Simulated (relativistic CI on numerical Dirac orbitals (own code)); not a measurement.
Calculated at this level of theory: Dirac-Coulomb-Breit CI, separate exchange-only KLI orbitals for each configuration, QED by a radiative potential, unscaled Slater integrals (own radial code, finite nucleus).

CI space (outside the closed core [Ar] 3d10): 4s²4p⁶4d, 4s²4p⁶4f, 4s²4p⁵4d², 4s²4p⁵4d4f, 4s4p⁶4d², 4s4p⁶4d4f, 4s²4p⁶5s, 4s²4p⁶5p, 4s²4p⁶5d, 4s²4p⁵4d5s, 4p⁶4d²4f, 4s²4p⁶5f, 4s4p⁶4f5s, 4s²4p⁵4d5p, 4s²4p⁶5g, 4s²4p⁵4d5d, 4s4p⁶4d5s, 4p⁶4d³, 4p⁵4d⁴, 4p⁵4d³4f, 4p⁶4d4f², 4p⁶4f³, 4p⁵4d²4f², 4p⁵4d4f³, 4p⁶4f²5s, 4s4p⁶4f², 4s4p⁵4f³, 4s4p⁶4f5p, 4s4p⁵4f²5p, 4p⁶4f²5p. Double excitations out of closed p, d and f shells are left out; levels of such configurations are missing from the list, as are those of other unlisted configurations, and high levels can miss mixing partners. These lack a partner that the ground configuration has and come out too high: 4s²4p⁵4d5s, 4s²4p⁵4d5p, 4s²4p⁵4d5d, 4s²4p⁶5d, 4s²4p⁶5f.

At this charge energies of transitions that change n are usually good to better than 1 %, and those within a shell (Δn = 0) to a few per cent.

Outline of the computed level scheme of Cf LXII. Lowest level of each configuration: 4s²4p⁶4d ²D3/2 at 0.000 eV; 4s²4p⁵4d² ⁴D°3/2 at 243.608 eV; 4s²4p⁶4f ²F°7/2 at 399.226 eV; 4s²4p⁵4d4f ⁴G5/2 at 607.793 eV.

Some strong electric-dipole decays among the lowest 45 levels: 4s²4p⁶4f ²F°5/2 → 4s²4p⁶4d ²D3/2 (4.6e+12 s⁻¹); 4s²4p⁵4d² ²D°5/2 → 4s²4p⁶4d ²D5/2 (3.8e+12 s⁻¹); 4s²4p⁵4d² ²P°1/2 → 4s²4p⁶4d ²D3/2 (3.3e+12 s⁻¹); 4s²4p⁵4d² ²P°3/2 → 4s²4p⁶4d ²D5/2 (2.8e+12 s⁻¹); 4s²4p⁵4d² ²D°3/2 → 4s²4p⁶4d ²D3/2 (2.7e+12 s⁻¹); 4s²4p⁵4d² ²F°7/2 → 4s²4p⁶4d ²D5/2 (2.2e+12 s⁻¹); 4s²4p⁵4d4f ²H9/2 → 4s²4p⁵4d² ²G°7/2 (2.1e+12 s⁻¹); 4s²4p⁵4d4f ⁴G7/2 → 4s²4p⁵4d² ⁴F°5/2 (1.6e+12 s⁻¹).

LS names give the leading component of a level, which can be under half, so a name can repeat, a term be missing and a line seem to break the LS rules.

The calculation behind this took 22 s of wall time on one thread of Arm Neoverse N1. The host was shared with other jobs, which can slow a run.
